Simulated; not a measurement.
`FCCBS` + `BO` → `BOCBS` + fluoromethane  (substitution at a C–C bond)

Isolated molecules relaxed with PBE0-D4/def2-TZVP; ΔE leaves out vibrations. CCSD(T)/CBS is the MP2 limit (def2-TZVPP, def2-QZVPP) plus CCSD(T) − MP2 in def2-TZVPP, frozen cores. This one scheme is used for every species. DFT in def2-TZVPP. One conformer a species, not always the lowest.

```csv
level,ΔE (kcal/mol)
PBE0-D4,14.6
PBE,14.0
CCSD(T)/def2-TZVPP,14.8
HF/CBS(def2),13.5
```

(1) What does CCSD(T)/CBS give? (Estimate.)

Largest T1 diagnostic among the species: 0.015.

Answers

(1) Computed: +15.0 kcal/mol. The listed levels differ from it by -0.4, -1.0, -0.2, -1.5 kcal/mol.

In def2-TZVPP, CCSD(T) changes the Hartree–Fock value by +1.1 kcal/mol (the triples alone add −0.1 kcal/mol) and MP2 changes it by +2.2 kcal/mol. From PBE to PBE0 (25 % exact exchange), in def2-TZVPP and without D4, ΔE moves by +0.8 kcal/mol.

CCSD(T)/CBS has its own doubt, a few kJ/mol and more with outer-core shells, so smaller differences from it don't rank the levels.

Wall-clock times of runs on species here (5 to 11 atoms): PBE0-D4/def2-TZVPP single point (4 runs), 0.55 to 3 s each; CCSD(T)/def2-TZVPP single point (4 runs), 1.5 s to 2.6 min each. They ran on 2 to 4 threads of Arm Neoverse V1 or Intel Xeon Platinum 8488C (where recorded). Some hosts were shared with other jobs. The program was a development build.
